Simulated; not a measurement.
All-electron atom: Th63+ in [Ar] 3d9.

Method: non-relativistic Kohn-Sham, TPSS, spin-polarised, spherical densities, point nucleus; open shells are filled with parallel spins first (spin-orbit coupling, left out, can overturn this in heavy ions); meta-GGA in the generalised Kohn-Sham scheme; relativity is left out, which matters for an element this heavy; computed with a radial shooting solver on a logarithmic mesh with Libxc functionals.

Energy parts (Ry):
total: -41665.2749
kinetic: 41662.1788
electron-nucleus: -88984.2302
Hartree: 6190.6560
exchange-correlation: -533.8795

Orbitals (lengths in bohr, moments of r in powers of bohr):
orbital  occ.  eigenvalue (Ry)       <r^4>
1s up       1        -7351.101   3.576e-07
1s down     1        -7351.102   3.576e-07
2s up       1        -1504.927  0.00005528
2s down     1        -1504.510  0.00005525
2p up       3        -1465.692  0.00003427
2p down     3        -1465.393  0.00003424
3s up       1        -570.8626    0.001574
3s down     1        -570.4845    0.001576
3p up       3        -552.9036    0.001349
3p down     3        -552.4768    0.001351
3d up       5        -520.8296   0.0008350
3d down     4        -520.2534   0.0008371
4s up       0        -297.3393     0.01834
4s down     0        -297.2132     0.01836
4p up       0        -289.3118     0.01748
4p down     0        -289.1717     0.01751

The highest occupied level is 3d down at -7078.4 eV. The spin density at the nucleus is -5.35 e/bohr^3 (1s -0.05, 2s -13.61, 3s 8.31). The density falls to 0.001 e/bohr^3 at r = 0.53 bohr. For comparison, the ionisation energy in NIST's Atomic Spectra Database is 7130 eV (theoretical). In exact Kohn-Sham theory the highest level is minus the ionisation energy, but local and semilocal functionals leave it too shallow, through self-interaction and a potential that decays too fast; potentials with the right tail come closer. Spin moment in Bohr magnetons: 1. Summed over all electrons, <r^2> = 0.4840 bohr^2, which gives a Langevin (diamagnetic) susceptibility term of -0.383 x 10^-6 cm^3/mol. The electron density at the nucleus is 5.232e+05 e/bohr^3. Virial ratio -V/T = 2.00007.

Run time: the run behind this took 0.11 s (wall time) on one thread (processor not recorded).
